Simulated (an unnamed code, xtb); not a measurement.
Zero-point energy: GFN2-xTB against PBE0 for 12 period-4 main-group species (kcal/mol; each level at its own relaxed geometries; xtb for GFN2-xTB; the unnamed code for the rest; where no basis is named, def2-TZVP; DFT functionals carry a dispersion term only where D3 is named).

```csv
species,quantity,GFN2-xTB,PBE0,GFN2-xTB − PBE0
"C2H6GaN (SMILES C=[C](N)[GaH2]), singlet",harmonic zero-point energy,41.45,45.20,-3.76
"C2H8GaN (SMILES C[N](C)[GaH2]), singlet",harmonic zero-point energy,56.51,59.98,-3.47
"CH6GaN, [CH3][GaH][NH2] (Cs), singlet",harmonic zero-point energy,39.18,42.60,-3.42
"[C4H11Ge]+, singlet",harmonic zero-point energy,79.86,83.11,-3.25
"Ge2H10Si2, [SiH3][GeH]([SiH3])[GeH3] (Cs), singlet",harmonic zero-point energy,47.59,50.84,-3.24
"C3H9Ga (SMILES C[CH](C)[GaH2]), singlet",harmonic zero-point energy,63.09,66.16,-3.06
"C2H8Ge2 (SMILES C=[CH][GeH2][GeH3]), singlet",harmonic zero-point energy,48.21,50.94,-2.73
"Ge2H2O2, bonds 2 Ge–H, 4 Ge–O (C2v), singlet",harmonic zero-point energy,12.40,14.71,-2.31
"GeF(OH)3, singlet",harmonic zero-point energy,24.98,27.24,-2.26
"GeH3(iBu), singlet",harmonic zero-point energy,89.29,90.97,-1.68
"GaCl2(OH), singlet",harmonic zero-point energy,8.81,10.24,-1.43
"GeOCl2, singlet",harmonic zero-point energy,3.04,3.50,-0.46
```

Over these rows GFN2-xTB lies above PBE0 in 0 and below it in 12. Mean signed difference -2.59 kcal/mol (median -2.90), mean absolute 2.59 kcal/mol. Range: -3.76 (C2H6GaN (SMILES C=[C](N)[GaH2]), singlet) to -0.46 (GeOCl2, singlet); the mean absolute value is 5.7 % of the mean PBE0 value.

PBE0 is itself an approximate functional, so these are differences between two approximations. How the rows were picked: each rests on the lowest structure that PBE0 found for a species, here main-group singlets alone, and only if it has the bonds drawn (isomer and cluster sets apart). 75 such values of this class stand on points that pass the checks (modes over 15 cm⁻¹, clear bonding, no singlet with degenerate open orbitals and, where defined, T1 under 0.022 for singlets or 0.03 for open shells and <S²> within 0.1 of the pure value); species with a large T1 in CCSD(T) are not taken. For 56 of them GFN2-xTB reaches like points (same bonds, angles within 12°, torsions within 30°, angle sums at three-coordinate atoms within 8°) that pass too; the other 19 are left out, so the spread may be understated. These 12, one a species, are a random draw from those not tabulated elsewhere. Differences are taken before rounding.

C3H9Ga (SMILES C[CH](C)[GaH2]), singlet, C2H6GaN (SMILES C=[C](N)[GaH2]), singlet: The multiplicity was held at 1; other spin states were not compared, and one may lie lower.
